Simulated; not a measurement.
The structure below was handed to an optimiser as a first guess. Zn(OH)2, start shape: bent 150.

```xyz
5

Zn     0.0910     0.0000    -0.4506
O      1.9950     0.0000     0.0596
H      2.1634     0.0000     1.0149
O     -1.8129     0.0000     0.0596
H     -2.4364     0.0000    -0.6835
```
Charge 0, spin multiplicity 1.

Problem. Does this structure survive relaxation with PBE/def2-TZVP, restricted, and what comes out?

Solution. After 6 energy evaluations the energy has fallen by 17.5 kcal/mol and the intended bonds are there, in a shape that is linear. The end point (C2h): first-order saddle, 172i cm⁻¹. The lowest imaginary mode moves mainly H3, H5. The symmetry of the start probably held the run here.
Pushed off the saddle, the structure relaxes by a further 0.53 kcal/mol and now the bonds are those of the previous point, in a shape that is bent, 174° (now against before: another conformation or arrangement). The end point (C2): minimum.

Final distances Zn1–O2 1.780 Å, Zn1–O4 1.780 Å; angles at Zn1 174°.

Bonds are judged by distance (1.2 times the sum of covalent radii, 1.32 for bridging hydrogen, 1.5 where pieces are held stiffly; atoms across a flat four-ring of two O, N, S or halogen bridges, and doubly bridged s-block atoms, are not joined).
